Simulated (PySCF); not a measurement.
Several molecules and their computed UV-vis stick spectra, shuffled. Computed with TDDFT PBE0/def2-SVPD, vertical, gas phase, core orbitals frozen in the response in PySCF 2.14.0, density-fitted response routines. Geometries: PBE0-D3(BJ)/def2-SVP; one conformer of each isolated species. Triplets are in the Tamm–Dancoff approximation. Relativistic effects are left out although some hold elements past zinc. Ions are computed without counter-ions or solvent.

A. `[CH3][Ge]([CH3])([SiH3])[SiH3]`
B. `C[Si@H]([SiH3])O[SiH2]O`
C. `CCS(=O)(=O)[N-]S(=O)(=O)Cl`

Lowest singlet levels (six at most, fewer where fewer were computed) with oscillator strengths:

1. 6.37 eV (f 0.022); 6.79 eV (f 0.027); 6.99 eV (f 0.023); 7.28 eV (f 0.002); 7.34 eV (f 0.004); 7.61 eV (f 0.259); T1 5.62 eV
2. 6.42 eV (f 0.144); 6.51 eV (f 0.001); 6.72 eV (f 0.025); 6.90 eV (f 0.002); 7.07 eV (f 0.397); 7.19 eV (f 0.017); T1 5.57 eV
3. 4.67 eV (f 0.021); 5.01 eV (f 0.013); 5.19 eV (f 0.005); 5.65 eV (f 0.004); 6.06 eV (f 0.017); 6.12 eV (f 0.038); T1 4.16 eV

Question: Which spectrum belongs to which structure?

Answer: 1 = B, 2 = A, 3 = C.
- A: S1 at 6.42 eV, HOMO→LUMO (92%); Löwdin shares by element: HOMO silicon 42%, germanium 28%, hydrogen 5% or more (atoms not listed hold the other 25%); LUMO silicon 40%, germanium 18%, hydrogen 8% or more (atoms not listed hold the other 33%); HOMO -7.44 and LUMO -0.04 eV.
- B: S1 at 6.37 eV, HOMO→LUMO (91%); Löwdin shares by element: HOMO silicon 53% or more, oxygen 16% or more, carbon 7% (atoms not listed hold the other 24%); LUMO silicon 52%, oxygen 9% or more (atoms not listed hold the other 38%); HOMO -7.71 and LUMO -0.12 eV.
- C: S1 at 4.67 eV, HOMO→LUMO (92%); Löwdin shares by element: HOMO nitrogen 38%, oxygen 32% or more, chlorine 15%; LUMO chlorine 35%, sulfur 28% or more, oxygen 21% or more (atoms not listed hold the other 16%); HOMO -4.12 and LUMO 1.91 eV.
A and B have S1 within 0.05 eV of each other; their strongest listed levels stand at 7.07 eV (f 0.397) and 7.61 eV (f 0.259).

Run times: 3 timed runs behind this (TDDFT PBE0/def2-SVPD; inputs of 15 to 17 atoms) took 63 s to 8.5 min of wall time each, on one thread of various Arm Neoverse and Intel Xeon processors. The hosts were shared with other jobs, which can slow a run.
